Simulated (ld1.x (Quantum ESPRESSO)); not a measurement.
## Scattering properties, TM potential for francium

| Item | Value |
| --- | --- |
| Element | francium |
| Generator | ld1.x (Quantum ESPRESSO) 7.5 |
| Type | norm-conserving Troullier–Martins (Kleinman–Bylander form) |
| Functional | PBE |
| Relativity | scalar-relativistic |
| Frozen core | [Xe] 4f14 5d10 |
| Valence charge | 9 |
| Reference configuration | 6s2 6p6 6d0 7s0 7p0 (charge +1) |
| Partial waves | 6p (bound): rc 2.74 bohr; 6d (bound, empty): rc 1.00 bohr; 6s (bound): rc 1.50 bohr |
| Local potential | the s channel |
| Core correction | none |

The phase is arctan(r·u′/u) with u = r·R(r), unwrapped; energies in Ry, scanned from -4 to 5 Ry. A pole is an energy at which the radial function vanishes at the test radius. The pseudo phase is shifted by a multiple of π to meet the all-electron one at the reference energy, and phase errors are pseudo minus all-electron; the curves can meet again beyond the range given. Levels narrower than the energy grid can be missing from the lists of poles.

```tsv
channel	radius (bohr)	reference energy (Ry)	poles, all-electron	poles, pseudo	unbroken range about the reference energy with phases within 0.05 rad	phase error 1 Ry above the reference energy (rad)
s	3.01	-2.48	-2.27, 3.61	-2.27, 3.10	below 0.0	-0.002
p	3.01	-1.28	-0.69	-0.69, 4.59	below 1.0	-0.004
d	3.01	-0.30	1.50	-3.91, 1.53	-3.9 to 3.5	+0.003
```

Note: ghost state, extra bound levels that the all-electron valence spectrum of the same l lacks: d at -53.4 eV. A true bound ghost makes a file unfit for plane-wave use. The 6d radius (1.00 bohr) lies inside the outermost node of the all-electron wave (1.28 bohr), which a nodeless pseudo-wave cannot match soundly.

Phases in the d channel:

```json
{"E (Ry)": "-4.00", "all-electron": "1.393", "pseudo": "4.493"}
{"E (Ry)": "-3.52", "all-electron": "1.377", "pseudo": "1.382"}
{"E (Ry)": "-3.04", "all-electron": "1.357", "pseudo": "1.360"}
{"E (Ry)": "-2.56", "all-electron": "1.332", "pseudo": "1.333"}
{"E (Ry)": "-2.08", "all-electron": "1.295", "pseudo": "1.297"}
{"E (Ry)": "-1.60", "all-electron": "1.237", "pseudo": "1.238"}
{"E (Ry)": "-1.12", "all-electron": "1.128", "pseudo": "1.129"}
{"E (Ry)": "-0.64", "all-electron": "0.848", "pseudo": "0.849"}
{"E (Ry)": "-0.16", "all-electron": "-0.204", "pseudo": "-0.203"}
{"E (Ry)": "0.32", "all-electron": "-1.166", "pseudo": "-1.163"}
{"E (Ry)": "0.80", "all-electron": "-1.425", "pseudo": "-1.422"}
{"E (Ry)": "1.28", "all-electron": "-1.536", "pseudo": "-1.532"}
{"E (Ry)": "1.76", "all-electron": "-1.606", "pseudo": "-1.600"}
{"E (Ry)": "2.24", "all-electron": "-1.664", "pseudo": "-1.655"}
{"E (Ry)": "2.72", "all-electron": "-1.725", "pseudo": "-1.710"}
{"E (Ry)": "3.20", "all-electron": "-1.810", "pseudo": "-1.780"}
{"E (Ry)": "3.68", "all-electron": "-1.966", "pseudo": "-1.893"}
{"E (Ry)": "4.16", "all-electron": "-2.423", "pseudo": "-2.148"}
{"E (Ry)": "4.64", "all-electron": "-3.724", "pseudo": "-3.008"}
```

The run behind this took 2.4 s of wall time on one thread (processor not recorded).
